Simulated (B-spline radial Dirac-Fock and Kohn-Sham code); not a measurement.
# Two-hole binding energies of Pu⁺

System: Pu⁺, configuration [Rn] 5f6 7s1.

These are calculated numbers from an atomic code on a B-spline grid; the model is multi-electron Dirac-Fock with separately optimised hole states, Breit and Lamb-shift corrections added in first order. U is the two-hole binding energy less the two single-hole energies, the effective repulsion of the holes after relaxation. Each two-hole energy is an average over J within one jj subconfiguration.

| holes | E(a) (eV) | E(b) (eV) | E(ab) (eV) | U (eV) |
| --- | --- | --- | --- | --- |
| 2s⁻² | 23122.7 | 23122.7 | 46575.4 | 330.0 |
| 2s⁻¹ 2p1/2⁻¹ | 23122.7 | 22276.0 | 45718.8 | 320.1 |
| 2s⁻¹ 2p3/2⁻¹ | 23122.7 | 18065.5 | 41467.7 | 279.4 |
| 2p3/2⁻² | 18065.5 | 18065.5 | 36448.1 | 317.0 |
| 2s⁻¹ 3p1/2⁻¹ | 23122.7 | 5567.0 | ? | ? |
| 2p1/2⁻¹ 3s⁻¹ | 22276.0 | 5950.1 | 28361.0 | 134.9 |
| 2s⁻¹ 3d3/2⁻¹ | 23122.7 | 3983.3 | 27245.5 | 139.5 |
| 2p3/2⁻¹ 3s⁻¹ | 18065.5 | 5950.1 | 24144.2 | 128.5 |
| 3p1/2⁻¹ 3p3/2⁻¹ | 5567.0 | 4583.0 | 10238.5 | 88.5 |
| 3d3/2⁻¹ 3d5/2⁻¹ | 3983.3 | 3788.6 | 7874.2 | 102.3 |
| 4d3/2⁻² | 862.4 | 862.4 | 1761.0 | 36.2 |
| 4d3/2⁻¹ 4d5/2⁻¹ | 862.4 | 814.6 | 1713.4 | 36.4 |
| 5p3/2⁻² | 233.4 | 233.4 | 485.3 | 18.6 |
| 5d3/2⁻¹ 5d5/2⁻¹ | 127.1 | 117.7 | 262.2 | 17.4 |

**Question.** Give the missing two-hole energy and U.

**Answer.** E(ab) = 28831.8 eV and U = 142.0 eV.
